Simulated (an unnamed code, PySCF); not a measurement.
Gas-phase reaction R1 + R2 → P1, each structure at its B3LYP-D3(BJ)/def2-TZVP stationary point, reached from a drawn start (curvature not checked).
R1, BrH3Si (SMILES [SiH3]Br) (charge 0, multiplicity 1):
```tsv
atom	x (Å)	y (Å)	z (Å)
Si	-0.0974	-0.0974	-0.0974
Br	1.1931	1.1931	1.1931
H	0.7784	-0.9371	-0.9371
H	-0.9371	0.7784	-0.9371
H	-0.9371	-0.9371	0.7784
```
P1, BrH6NSi (SMILES Br.N[SiH3]) (charge 0, multiplicity 1):
```xyz
9

Si     1.0112     0.5032     0.3212
Br    -3.0590    -0.1171     0.5529
H      2.4316     0.4143    -0.0978
H      0.5282     1.8813     0.1058
H      0.8983     0.1034     1.7376
N     -0.0527    -0.5554    -0.5908
H     -0.1600    -0.3537    -1.5774
H      0.0870    -1.5517    -0.4756
H     -1.6845    -0.3243     0.0241
```
R2: NH3 (SMILES N), charge 0, multiplicity 1.

P less R. No zero-point or thermal terms; no spin–orbit coupling. One arrangement of each flexible species, with no search for the lowest. No counterpoise correction.

Correlated levels freeze the cores. In cc and def2 sets filled d and f shells under p-block atoms count as core.

Programs: unnamed code (Gaussian basis) for Hartree–Fock, density functionals and correlated methods; PySCF for M06-2X and the D3/D4 terms. All values are computed, each at the level named.

```csv
level,reaction energy (kcal/mol)
HF/def2-TZVPPD,11.79
revPBE/def2-TZVPPD,8.14
B3LYP-D3(BJ)/def2-TZVPPD,4.26
PBE0-D3(BJ)/def2-TZVPPD,4.89
M06-2X/def2-TZVPPD,5.38
CAM-B3LYP-D4/def2-TZVPPD,3.95
wB97X-V/def2-TZVPPD,6.00
MP2/def2-SVPD,3.35
SCS-MP2/def2-SVPD,…
```

### Question
What belongs in the gaps?

### Answer

- SCS-MP2/def2-SVPD, reaction energy (kcal/mol): 4.59

The unnamed code is a first-principles code.
